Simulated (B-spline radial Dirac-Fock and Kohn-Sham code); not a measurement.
# Energy-loss ionisation edge N6 (4f5/2) of Ta

System: atomic tantalum, configuration [Xe] 4f14 5d3 6s2. These are calculated numbers from a B-spline atomic structure program; the model is the first Born approximation with generalised oscillator strengths from a Dirac-Hartree-Slater potential (longitudinal and transverse terms; continuum final states only, so no white lines or fine structure). The edge is taken at 35.32 eV (orbital energy of the model).

Generalised oscillator strength df/dE of the whole subshell in 10⁻³ per eV, against momentum transfer:

```
q (1/a₀)  15 eV above  20 eV above  100 eV above  250 eV above
  0.0400         3.62         3.93          23.0          20.7
  0.0695         3.63         3.94          23.0          20.7
   0.121         3.67         3.98          22.9          20.7
   0.210         3.78         4.09          22.8          20.7
   0.365         4.09         4.41          22.4          20.7
   0.634         4.79         5.19          21.3          20.6
    1.10         5.47         6.26          18.2          20.4
    1.91         3.50         4.59          11.4          18.9
    3.33        0.825         1.13          4.19          10.6
    5.78        0.187        0.227         0.762          1.85
    10.0       0.0195       0.0243        0.0709         0.206
    17.5      0.00160      0.00209       0.00718        0.0150
    30.3     2.37e-05     3.08e-05      0.000114      0.000255
```

As q goes to zero the values tend to the optical oscillator strength. At 250 eV above the edge the largest value on this grid is at q = 0.0400 per a₀; a free electron at rest would take up the loss of 285 eV at q = 4.58 per a₀, where the Bethe ridge forms once the loss is well above the edge energy.
